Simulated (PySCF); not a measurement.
PySCF input for Al(H)2(Me)(MeCN) (C3H8AlN), SMILES CC#N.[CH3][AlH2] (of its parts, which are bonded in the computed structure), neutral, multiplicity 1, PBE/def2-TZVP. Geometry optimised at B3LYP-D3(BJ)/def2-SVP. The structure was generated by enumeration; whether it is a known compound was not checked.

```python
import numpy as np
from pyscf import gto, scf, dft, lo
from pyscf.data import radii
from pyscf.prop.polarizability import rks as pol

mol = gto.M(
    atom='''
    Al   -1.52859400    0.48059097    0.26220927
    H    -2.13555267   -0.58785818    1.29021177
    H    -2.20228992    0.54793202   -1.18984131
    C    -0.76769581    2.15227555    1.00744812
    H    -1.57442868    2.83155208    1.33745557
    H    -0.16762050    2.71062411    0.26730697
    H    -0.12771384    1.97009457    1.88881783
    C     2.38272181   -1.77671713   -0.88034554
    C     1.16139899   -1.07554925   -0.52449713
    N     0.19026766   -0.52132158   -0.24327998
    H     3.25479266   -1.22637362   -0.49633954
    H     2.46085083   -1.85756486   -1.97501261
    H     2.37326052   -2.78689282   -0.44399219
    ''',
    basis='def2-TZVP',
    charge=0,
    spin=0,
    max_memory=1600,
    verbose=4,
)
mf = dft.RKS(mol, xc='pbe').density_fit(auxbasis='def2-universal-jkfit')
mf.grids.level = 3
mf.conv_tol = 1e-10
mf.max_cycle = 100
mf.kernel()
mf.analyze()

# [left out here: the lines that compute and print the populations, bond orders and multipoles]
```

It prints:

```
PySCF version 2.14.0

[INPUT] verbose = 4
[INPUT] num. atoms = 13
[INPUT] num. electrons = 46
[INPUT] charge = 0
[INPUT] spin (= nelec alpha-beta = 2S) = 0
[INPUT] symmetry False subgroup None
[INPUT] Mole.unit = angstrom
[INPUT] Symbol           X                Y                Z      unit          X                Y                Z       unit  Magmom
[INPUT]  1 Al    -1.528594000000   0.480590970000   0.262209270000 AA   -2.888624015653   0.908185311239   0.495503707622 Bohr   0.0
[INPUT]  2 H     -2.135552670000  -0.587858180000   1.290211770000 AA   -4.035609670884  -1.110890960285   2.438146887990 Bohr   0.0
[INPUT]  3 H     -2.202289920000   0.547932020000  -1.189841310000 AA   -4.161724795690   1.035441452680  -2.248474207594 Bohr   0.0
[INPUT]  4 C     -0.767695810000   2.152275550000   1.007448120000 AA   -1.450734827876   4.067211334098   1.903801031508 Bohr   0.0
[INPUT]  5 H     -1.574428680000   2.831552080000   1.337455570000 AA   -2.975239007860   5.350857938643   2.527424731074 Bohr   0.0
[INPUT]  6 H     -0.167620500000   2.710624110000   0.267306970000 AA   -0.316756837863   5.122337194543   0.505136964487 Bohr   0.0
[INPUT]  7 H     -0.127713840000   1.970094570000   1.888817830000 AA   -0.241344179917   3.722939176793   3.569348397895 Bohr   0.0
[INPUT]  8 C      2.382721810000  -1.776717130000  -0.880345540000 AA    4.502691651928  -3.357508776523  -1.663611965582 Bohr   0.0
[INPUT]  9 C      1.161398990000  -1.075549250000  -0.524497130000 AA    2.194726012446  -2.032493515981  -0.991155928820 Bohr   0.0
[INPUT] 10 N      0.190267660000  -0.521321580000  -0.243279980000 AA    0.359553767762  -0.985155009026  -0.459732533790 Bohr   0.0
[INPUT] 11 H      3.254792660000  -1.226373620000  -0.496339540000 AA    6.150666719645  -2.317510268191  -0.937945795393 Bohr   0.0
[INPUT] 12 H      2.460850830000  -1.857564860000  -1.975012610000 AA    4.650334102109  -3.510288844016  -3.732232925462 Bohr   0.0
[INPUT] 13 H      2.373260520000  -2.786892820000  -0.443992190000 AA    4.484812405043  -5.266464168317  -0.839023640546 Bohr   0.0

nuclear repulsion = 188.71979800791
number of shells = 89
number of NR pGTOs = 311
number of NR cGTOs = 209
basis = def2-TZVP
ecp = {}


******** <class 'pyscf.df.df_jk.DFRKS'> ********
method = DFRKS
initial guess = minao
damping factor = 0
level_shift factor = 0
DIIS = <class 'pyscf.scf.diis.CDIIS'>
diis_start_cycle = 1
diis_space = 8
diis_damp = 0
SCF conv_tol = 1e-10
SCF conv_tol_grad = None
SCF max_cycles = 100
direct_scf = False
XC library pyscf.dft.libxc version 7.1.2
    S. Lehtola, C. Steigemann, M. J. T. Oliveira, and M. A. L. Marques,  SoftwareX 7, 1–5 (2018)
XC functionals = pbe
    J. P. Perdew, K. Burke, and M. Ernzerhof,  Phys. Rev. Lett. 77, 3865 (1996)
    J. P. Perdew, K. Burke, and M. Ernzerhof,  Phys. Rev. Lett. 78, 1396 (1997)
    J. P. Perdew, K. Burke, and M. Ernzerhof,  Phys. Rev. Lett. 77, 3865 (1996)
    J. P. Perdew, K. Burke, and M. Ernzerhof,  Phys. Rev. Lett. 78, 1396 (1997)
radial grids:
    Treutler-Ahlrichs [JCP 102, 346 (1995); DOI:10.1063/1.469408] (M4) radial grids

becke partition: Becke, JCP 88, 2547 (1988); DOI:10.1063/1.454033
pruning grids: <function nwchem_prune>
grids dens level: 3
symmetrized grids: False
atomic radii adjust function: <function treutler_atomic_radii_adjust>
small_rho_cutoff = 0
Set gradient conv threshold to 1e-05
Initial guess from minao.
tot grids = 153904
init E= -415.995588346059
  HOMO = -0.308726881867413  LUMO = -0.0747682984411582  gap/eV = 6.36634
cycle= 1 E= -415.882547569891  delta_E= 0.113  |g|= 0.678  |ddm|= 2.67
  HOMO = -0.092790044806172  LUMO = -0.0446191404226578  gap/eV = 1.31080
cycle= 2 E= -415.389794782083  delta_E= 0.493  |g|=  1.5  |ddm|= 1.73
  HOMO = -0.200137596013605  LUMO = -0.046002870242004  gap/eV = 4.19422
cycle= 3 E= -415.968201909208  delta_E= -0.578  |g|= 0.402  |ddm|=  1.3
  HOMO = -0.206116409631656  LUMO = -0.0618571181126595  gap/eV = 3.92550
cycle= 4 E= -416.000328415635  delta_E= -0.0321  |g|= 0.152  |ddm|= 0.257
  HOMO = -0.205811115551691  LUMO = -0.0729776455668179  gap/eV = 3.61458
cycle= 5 E= -416.005303251987  delta_E= -0.00497  |g|= 0.0472  |ddm|= 0.125
  HOMO = -0.207627567232899  LUMO = -0.0678185210134866  gap/eV = 3.80440
cycle= 6 E= -416.005872019334  delta_E= -0.000569  |g|= 0.00816  |ddm|= 0.0353
  HOMO = -0.207491351151744  LUMO = -0.0682713583434274  gap/eV = 3.78837
cycle= 7 E= -416.005891752265  delta_E= -1.97e-05  |g|= 0.00165  |ddm|= 0.00892
  HOMO = -0.207616320700829  LUMO = -0.0681209305735889  gap/eV = 3.79586
cycle= 8 E= -416.005892510336  delta_E= -7.58e-07  |g|= 0.00051  |ddm|= 0.00158
  HOMO = -0.207621493051831  LUMO = -0.0680730597407758  gap/eV = 3.79731
cycle= 9 E= -416.005892577387  delta_E= -6.71e-08  |g|= 0.000153  |ddm|= 0.000501
  HOMO = -0.207625248955995  LUMO = -0.0680970137826921  gap/eV = 3.79676
cycle= 10 E= -416.005892584161  delta_E= -6.77e-09  |g|= 2.92e-05  |ddm|= 0.000151
[...]
pop of  3 C 5s            0.00034
pop of  3 C 2px           1.13716
pop of  3 C 2py           1.25652
pop of  3 C 2pz           1.14033
pop of  3 C 3px           0.00067
pop of  3 C 3py           0.00264
pop of  3 C 3pz           0.00152
pop of  3 C 4px           0.00011
pop of  3 C 4py           0.00010
pop of  3 C 4pz           0.00027
pop of  3 C 3dxy          0.00041
pop of  3 C 3dyz          0.00027
pop of  3 C 3dz^2         0.00026
pop of  3 C 3dxz          0.00064
pop of  3 C 3dx2-y2       0.00010
pop of  3 C 4dxy          0.00028
pop of  3 C 4dyz          0.00023
pop of  3 C 4dz^2         0.00014
pop of  3 C 4dxz          0.00026
pop of  3 C 4dx2-y2       0.00011
pop of  3 C 4f-3          0.00017
pop of  3 C 4f-2          0.00080
pop of  3 C 4f-1          0.00003
pop of  3 C 4f+0          0.00002
pop of  3 C 4f+1          0.00054
pop of  3 C 4f+2          0.00015
pop of  3 C 4f+3          0.00010
pop of  4 H 1s            0.87277
pop of  4 H 2s            0.00306
pop of  4 H 3s            0.00199
pop of  4 H 2px           0.00035
pop of  4 H 2py           0.00037
pop of  4 H 2pz           0.00012
pop of  5 H 1s            0.88220
pop of  5 H 2s            0.00349
pop of  5 H 3s            0.00199
pop of  5 H 2px           0.00018
pop of  5 H 2py           0.00032
pop of  5 H 2pz           0.00034
pop of  6 H 1s            0.88217
pop of  6 H 2s            0.00349
pop of  6 H 3s            0.00199
pop of  6 H 2px           0.00019
pop of  6 H 2py           0.00029
pop of  6 H 2pz           0.00035
pop of  7 C 1s            1.99984
pop of  7 C 2s            1.01922
pop of  7 C 3s            0.00304
pop of  7 C 4s            0.00180
pop of  7 C 5s            0.00012
pop of  7 C 2px           1.04436
pop of  7 C 2py           1.12250
pop of  7 C 2pz           1.15115
pop of  7 C 3px           0.00430
pop of  7 C 3py           0.00338
pop of  7 C 3pz           0.00304
pop of  7 C 4px           0.00122
pop of  7 C 4py           0.00064
pop of  7 C 4pz           0.00043
pop of  7 C 3dxy          0.00142
pop of  7 C 3dyz          0.00090
pop of  7 C 3dz^2         0.00135
pop of  7 C 3dxz          0.00059
pop of  7 C 3dx2-y2       0.00068
pop of  7 C 4dxy          0.00008
pop of  7 C 4dyz          0.00005
pop of  7 C 4dz^2         0.00014
pop of  7 C 4dxz          0.00008
pop of  7 C 4dx2-y2       0.00017
pop of  7 C 4f-3          0.00096
pop of  7 C 4f-2          0.00006
pop of  7 C 4f-1          0.00005
pop of  7 C 4f+0          0.00122
pop of  7 C 4f+1          0.00006
pop of  7 C 4f+2          0.00005
pop of  7 C 4f+3          0.00005
pop of  8 C 1s            1.99984
pop of  8 C 2s            0.94122
pop of  8 C 3s            0.00737
pop of  8 C 4s            0.00078
pop of  8 C 5s            0.00027
pop of  8 C 2px           0.98393
pop of  8 C 2py           0.93099
pop of  8 C 2pz           0.91238
pop of  8 C 3px           0.00705
pop of  8 C 3py           0.00430
pop of  8 C 3pz           0.00327
pop of  8 C 4px           0.00091
pop of  8 C 4py           0.00046
pop of  8 C 4pz           0.00028
pop of  8 C 3dxy          0.00159
pop of  8 C 3dyz          0.00037
pop of  8 C 3dz^2         0.00073
pop of  8 C 3dxz          0.00098
pop of  8 C 3dx2-y2       0.00132
pop of  8 C 4dxy          0.00021
pop of  8 C 4dyz          0.00014
pop of  8 C 4dz^2         0.00009
pop of  8 C 4dxz          0.00034
pop of  8 C 4dx2-y2       0.00037
pop of  8 C 4f-3          0.00184
pop of  8 C 4f-2          0.00076
pop of  8 C 4f-1          0.00024
pop of  8 C 4f+0          0.00049
pop of  8 C 4f+1          0.00069
pop of  8 C 4f+2          0.00033
pop of  8 C 4f+3          0.00061
pop of  9 N 1s            1.99989
pop of  9 N 2s            1.39958
pop of  9 N 3s            0.00806
pop of  9 N 4s            0.00075
pop of  9 N 5s            0.00020
pop of  9 N 2px           1.30779
pop of  9 N 2py           1.19925
pop of  9 N 2pz           1.15941
pop of  9 N 3px           0.00216
pop of  9 N 3py           0.00106
pop of  9 N 3pz           0.00066
pop of  9 N 4px           0.00049
pop of  9 N 4py           0.00022
pop of  9 N 4pz           0.00013
pop of  9 N 3dxy          0.00343
pop of  9 N 3dyz          0.00064
pop of  9 N 3dz^2         0.00125
pop of  9 N 3dxz          0.00174
pop of  9 N 3dx2-y2       0.00208
pop of  9 N 4dxy          0.00019
pop of  9 N 4dyz          0.00006
pop of  9 N 4dz^2         0.00009
pop of  9 N 4dxz          0.00010
pop of  9 N 4dx2-y2       0.00013
pop of  9 N 4f-3          0.00074
pop of  9 N 4f-2          0.00030
pop of  9 N 4f-1          0.00009
pop of  9 N 4f+0          0.00020
pop of  9 N 4f+1          0.00026
pop of  9 N 4f+2          0.00014
pop of  9 N 4f+3          0.00024
pop of  10 H 1s           0.81536
pop of  10 H 2s           0.00539
pop of  10 H 3s           0.00305
pop of  10 H 2px          0.00049
pop of  10 H 2py          0.00015
pop of  10 H 2pz          0.00008
pop of  11 H 1s           0.81513
pop of  11 H 2s           0.00542
pop of  11 H 3s           0.00306
pop of  11 H 2px          0.00006
pop of  11 H 2py          0.00004
pop of  11 H 2pz          0.00062
pop of  12 H 1s           0.81506
pop of  12 H 2s           0.00542
pop of  12 H 3s           0.00306
pop of  12 H 2px          0.00005
pop of  12 H 2py          0.00057
pop of  12 H 2pz          0.00010
 [note: PySCF takes these on meta-Lowdin orbitals]
 ** Mulliken atomic charges  **
charge of    0Al =      0.35875
charge of    1H =     -0.16283
charge of    2H =     -0.16283
charge of    3C =     -0.64586
charge of    4H =      0.12134
charge of    5H =      0.11148
charge of    6H =      0.11151
charge of    7C =     -0.36296
charge of    8C =      0.19584
charge of    9N =     -0.09131
charge of   10H =      0.17547
charge of   11H =      0.17567
charge of   12H =      0.17574
Dipole moment(X, Y, Z, Debye):  6.83883, -3.50064, -1.79328
Mulliken charges [ 0.1888 -0.1372 -0.1372 -0.5806  0.1209  0.1131  0.1132 -0.2488 -0.0786
  0.1095  0.1785  0.1792  0.1793] spin [0. 0. 0. 0. 0. 0. 0. 0. 0. 0. 0. 0. 0.]
lowdin charges [-0.0493 -0.1141 -0.114  -0.5242  0.1334  0.1264  0.1264 -0.2506 -0.096
  0.2684  0.1644  0.1646  0.1646] spin [0. 0. 0. 0. 0. 0. 0. 0. 0. 0. 0. 0. 0.]
meta_lowdin charges [ 0.3588 -0.1628 -0.1628 -0.6459  0.1213  0.1115  0.1115 -0.363   0.1958
 -0.0913  0.1755  0.1757  0.1757] spin [0. 0. 0. 0. 0. 0. 0. 0. 0. 0. 0. 0. 0.]
IAO charges [ 0.5654 -0.2184 -0.2184 -0.8006  0.1489  0.1392  0.1392 -0.4642  0.2266
 -0.1377  0.2066  0.2068  0.2069] spin [0. 0. 0. 0. 0. 0. 0. 0. 0. 0. 0. 0. 0.]
bond order Al1-H2: Mayer 0.929, Wiberg (Lowdin) 0.911
bond order Al1-H3: Mayer 0.929, Wiberg (Lowdin) 0.911
bond order Al1-C4: Mayer 0.946, Wiberg (Lowdin) 1.160
bond order Al1-H5: Mayer 0.019, Wiberg (Lowdin) 0.107
bond order C4-H5: Mayer 0.949, Wiberg (Lowdin) 0.894
bond order Al1-H6: Mayer 0.013, Wiberg (Lowdin) 0.104
bond order C4-H6: Mayer 0.949, Wiberg (Lowdin) 0.901
bond order Al1-H7: Mayer 0.013, Wiberg (Lowdin) 0.104
bond order C4-H7: Mayer 0.949, Wiberg (Lowdin) 0.901
bond order Al1-C9: Mayer 0.017, Wiberg (Lowdin) 0.194
bond order C8-C9: Mayer 0.977, Wiberg (Lowdin) 1.408
bond order Al1-N10: Mayer 0.541, Wiberg (Lowdin) 0.770
bond order C8-N10: Mayer 0.052, Wiberg (Lowdin) 0.230
bond order C9-N10: Mayer 2.609, Wiberg (Lowdin) 2.996
bond order C8-H11: Mayer 0.936, Wiberg (Lowdin) 0.860
bond order C9-H11: Mayer -0.000, Wiberg (Lowdin) 0.107
bond order C8-H12: Mayer 0.936, Wiberg (Lowdin) 0.859
bond order C9-H12: Mayer -0.001, Wiberg (Lowdin) 0.107
bond order C8-H13: Mayer 0.936, Wiberg (Lowdin) 0.859
bond order C9-H13: Mayer -0.001, Wiberg (Lowdin) 0.107
dipole / D [ 6.8388 -3.5006 -1.7933] traceless quadrupole (Buckingham) / D A [[  3.7023 -11.964   -5.789 ]
 [-11.964    1.5777   4.4862]
 [ -5.789    4.4862  -5.28  ]]
ESP charges [ 0.6895 -0.3072 -0.3064 -0.5911  0.1157  0.098   0.0991 -0.6873  0.5265
 -0.369   0.2471  0.2427  0.2422]
Isotropic polarizability 79.875286305
Polarizability anisotropy 22.0074831039
 [note: both in bohr^3; PySCF takes this anisotropy from the diagonal elements alone, so it depends on the axes. The off-diagonal elements are large here (xy -16.35, xz -8.33, yz 8.86), and the true, rotation-invariant anisotropy is much larger]
```

Self-consistency was reached.
